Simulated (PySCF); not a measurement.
Geometries of 2 isomers of C3H10GeO2, from PBE0-D3(BJ)/def2-SVP geometry optimisation, gas phase in PySCF. One conformer each, no zero-point energy, no frequencies.

**Question.** Which is lower in electronic energy at this level?
A.
```xyz
16
angstrom
C     -2.650   -0.132    0.352
C     -1.416    0.450   -0.307
O     -0.342    0.584    0.589
Ge     0.721   -0.781    1.000
O      2.365   -0.135    1.014
C      2.869    0.531   -0.112
H     -3.501   -0.153   -0.346
H     -2.932    0.469    1.230
H     -2.469   -1.165    0.693
H     -1.639    1.459   -0.696
H     -1.133   -0.168   -1.184
H      0.544   -1.839   -0.113
H      0.488   -1.277    2.429
H      3.887    0.885    0.119
H      2.255    1.407   -0.387
H      2.938   -0.130   -0.999
```
B.
```xyz
16
angstrom
C     -2.537   -0.574   -0.362
C     -1.198    0.058   -0.686
O     -0.234   -0.134    0.318
C      0.306   -1.424    0.420
O      1.581   -1.338    0.922
Ge     2.566    0.087    0.428
H     -2.906   -0.214    0.611
H     -3.281   -0.318   -1.131
H     -2.470   -1.672   -0.316
H     -1.307    1.148   -0.789
H     -0.815   -0.326   -1.654
H     -0.292   -2.052    1.110
H      0.289   -1.899   -0.590
H      2.430    0.301   -1.093
H      2.173    1.346    1.212
H      3.989   -0.360    0.795
```

**Answer.** A. That is `[GeH2]([O]C)[O]CC`, 13.6 kcal/mol below the other.

```
         SMILES                  atoms numbered as above       E (Eh)  relative (kcal/mol)  relative (kJ/mol)  dipole (D)
CC[O][GeH2][O]C  [CH3:1][CH2:2][O:3][GeH2:4][O:5][CH3:6]  -2346.77802                  0.0                0.0        1.99
  CCOC[O][GeH3]  [CH3:1][CH2:2][O:3][CH2:4][O:5][GeH3:6]  -2346.75638                 13.6               56.8        2.11
```

Time and hardware: of two timed runs behind this (PBE0-D3(BJ)/def2-SVP geometry optimisation; inputs of 16 atoms), the shorter took 1.8 min of wall time and the longer 4.9 min, on one thread of Intel Xeon at 2.5 GHz (where recorded). Some hosts were shared, so the times are rough.
